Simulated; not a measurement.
An input meant for Gd(OMe)3 (C₃H₉GdO₃) (charge 0, octet; scaled by 1.25).

```yaml
crystal:
  periodic: [false, false, false]
  atoms:
    - {symbol: Gd, position_ang: [0.436545, -0.716489, -1.135583]}
    - {symbol: O, position_ang: [2.539100, -0.005311, 0.124363]}
    - {symbol: C, position_ang: [3.752181, 0.621049, 1.185892]}
    - {symbol: H, position_ang: [4.724465, 1.333581, 0.499619]}
    - {symbol: H, position_ang: [4.407028, -0.385096, 1.881161]}
    - {symbol: H, position_ang: [3.221740, 1.482680, 2.133926]}
    - {symbol: O, position_ang: [-0.894382, 1.278254, -2.008864]}
    - {symbol: C, position_ang: [-1.835459, 2.706258, -2.266854]}
    - {symbol: H, position_ang: [-1.930013, 3.022236, -3.614144]}
    - {symbol: H, position_ang: [-1.289995, 3.814142, -1.635271]}
    - {symbol: H, position_ang: [-3.133675, 2.570698, -1.796921]}
    - {symbol: O, position_ang: [-1.016002, -2.323113, 0.215379]}
    - {symbol: C, position_ang: [-2.017812, -3.160248, 1.349558]}
    - {symbol: H, position_ang: [-1.276487, -3.929709, 2.234667]}
    - {symbol: H, position_ang: [-2.906799, -4.018551, 0.718608]}
    - {symbol: H, position_ang: [-2.780450, -2.290396, 2.114478]}
basis:
  gaussian: {orbitals: def2-mTZVPP, fitting: {mean_field: def2-universal-jkfit}}
magnetization: {spin_polarized: true, initial_magnetization: 7}
hamiltonian: {xc: {name: B3LYP}, dispersion: d3bjatm}
charge: 1
output: {forces: true}
```

```sh
$ dft run in.yaml --threads 4 --pin off --events-out ev --progress --plain --max-ram 6963MiB
```

(1) Predict how the program answers.

Results:

(1) The input was rejected before any iteration. The input holds a key that doesn't belong there (the charge goes under total_charge).
```
Error: YAML parse error: error: line 24 column 1: unknown field `charge`, expected one of crystal, accuracy, basis, kpoints, hamiltonian, magnetization, projection, total_charge, correlation, batch, efield, external_charges, scf, relax, neb, saddle, md, ramp, phonons, dielectric, real_time, elastic, magnetic_configurations, gw, evaluate, workflow, output, checkpoint, execution
22 | magnetization: {spin_polarized: true, initial_magnetization: 7}
23 | hamiltonian: {xc: {name: B3LYP}, dispersion: d3bjatm}
24 | charge: 1
25 | output: {forces: true}
```

Run time: the run behind this (16 atoms in its input) lasted 0.05 s of wall time on 4 threads of Arm Neoverse V2. The host was shared, and the program was a development build.
